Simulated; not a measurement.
A set of 12 reactions (ligand exchange), with CCSD(T)/CBS values in kJ/mol:

| reaction | ΔE |
| --- | --- |
| `[SiH3][O][GaH][Br]` + `BNCC` → `BN([SiH3])CC` + `[OH][GaH][Br]` | 63.7 |
| `C[SiH](O)[SiH3]` + `C=C[SiH](O)O` → `C=C[Si@@H](O)O[Si@@H](C)O` + SiH₄ | -145.5 |
| `[AlH2][NH][AlH2]` + NH₃ → `[NH2][AlH2]` + `[NH2][AlH2]` | 0.5 |
| `[CH3][InH][C]#N` + CH₃OH → `C[O][InH][CH3]` + `C#N` | 14.0 |
| `Br[SiH2]Br` + `C#CO` → `C#CO[SiH2]Br` + HBr | -0.4 |
| `BC(=C)[SiH2][SiH3]` + `N=C(O)Cl` → `BOC(=N)Cl` + `C=C[SiH2][SiH3]` | -77.3 |
| `[OH][Sn]([OH])([Cl])[Cl]` + HBr → `[OH][Sn]([Cl])([Cl])[Br]` + H₂O | -77.5 |
| `CC(C)(C)[O][Ge][Cl]` + HCl → `[Cl][Ge][Cl]` + `CC(C)(C)O` | -23.8 |
| `C=N[SiH](N)[SiH3]` + `C[NH][AlH][OH]` → `C[NH][AlH][O][SiH3]` + `C=N[SiH2]N` | -117.6 |
| `N[SiH](F)OCF` + `N[SiH](S)Cl` → `N[Si@H](F)S[Si@@H](N)Cl` + `OCF` | 41.7 |
| `BOB1CO1` + H–F → `FB1CO1` + `BO` | -28.9 |
| `CB(F)[SiH2]F` + `CC(=O)O` → `CC(=O)O[SiH2]F` + `CBF` | -131.0 |

Calculated with an electronic-structure code (gas phase, PBE0-D4/def2-TZVP geometries, no zero-point term in ΔE). CCSD(T)/CBS adds triple-zeta CCSD(T) − MP2 to the extrapolated MP2 energy (def2 sets, frozen cores). This one scheme is used for every species. DFT in def2-TZVPP. B3LYP here is the variant with VWN-RPA as its local correlation; programs differ in this. def2 core potentials past Kr. For Br, Ga, Ge, In, Sn outer-core shells are correlated without core-valence functions, which leaves a few kJ/mol of doubt a bond. Scalar relativity is left out up to krypton. One conformer a species, not always the lowest.

Question: Give the mean, mean absolute and largest difference (level minus CCSD(T)/CBS, kJ/mol) for: PBE-D4, B3LYP-D4, ωB97X-V, ωB97M-V, B2PLYP, PBE, r2SCAN, B3LYP, HF/def2-TZVPP, MP2/def2-TZVPP, SCS-MP2/def2-TZVPP, MP2/def2-QZVPP, MP2/CBS(def2), CCSD/CBS(def2). (Best estimate.)

Answer: the program gave:
```json
{"level": "PBE-D4", "mean": "4.5", "mean absolute": "11.9", "largest": "28.2"}
{"level": "B3LYP-D4", "mean": "-0.4", "mean absolute": "2.7", "largest": "7.1"}
{"level": "ωB97X-V", "mean": "1.1", "mean absolute": "3.2", "largest": "-7.4"}
{"level": "ωB97M-V", "mean": "-0.8", "mean absolute": "3.1", "largest": "-8.0"}
{"level": "B2PLYP", "mean": "-0.6", "mean absolute": "4.3", "largest": "-8.7"}
{"level": "PBE", "mean": "4.9", "mean absolute": "12.5", "largest": "29.0"}
{"level": "r2SCAN", "mean": "0.6", "mean absolute": "5.0", "largest": "-11.3"}
{"level": "B3LYP", "mean": "0.2", "mean absolute": "6.9", "largest": "-15.3"}
{"level": "HF/def2-TZVPP", "mean": "-3.1", "mean absolute": "14.2", "largest": "-32.6"}
{"level": "MP2/def2-TZVPP", "mean": "-0.8", "mean absolute": "4.2", "largest": "-8.0"}
{"level": "SCS-MP2/def2-TZVPP", "mean": "-1.2", "mean absolute": "5.8", "largest": "-13.1"}
{"level": "MP2/def2-QZVPP", "mean": "-1.6", "mean absolute": "3.3", "largest": "-8.7"}
{"level": "MP2/CBS(def2)", "mean": "-1.7", "mean absolute": "3.7", "largest": "-7.9"}
{"level": "CCSD/CBS(def2)", "mean": "-0.4", "mean absolute": "2.2", "largest": "-4.6"}
```

The largest T1 diagnostic in the set is 0.015, for `C[O][InH][CH3]` (customary mark 0.02).

CCSD(T)/CBS is a level of theory with its own doubt, and the functionals carry their triple-zeta basis error, so these figures describe this set and don't rank the functionals.

Wall times of runs on species here (2 to 18 atoms): PBE-D4/def2-TZVPP single point (46 runs), 0.2 to 11 s each on 2 to 4 threads, plus one NVIDIA H100 GPU for 3 of the runs; B3LYP-D4/def2-TZVPP single point (46 runs), 0.25 to 12 s each on 2 to 4 threads, plus one NVIDIA H100 GPU for 3 of the runs; wB97X-V/def2-TZVPP single point (46 runs), 0.4 to 18 s each on 2 to 4 threads, plus one NVIDIA H100 GPU for 3 of the runs; CCSD(T)/def2-QZVPP single point (14 runs), 0.75 to 87 s each on 2 to 4 threads, plus one NVIDIA H100 GPU for 2 of the runs; PBE0-D4/def2-TZVP relaxation (46 runs), 0.65 s to 3.1 min each on 2 to 4 threads, plus one NVIDIA H100 GPU for 3 of the runs; PBE0-D4/def2-TZVP vibrational analysis (38 runs), 0.8 s to 7.2 min each on 2 to 4 threads, plus one NVIDIA H100 GPU for one of the runs. They ran on various AMD EPYC, Arm Neoverse and Intel Xeon processors (where recorded). Some hosts and some GPUs were shared, and the program was a development build.
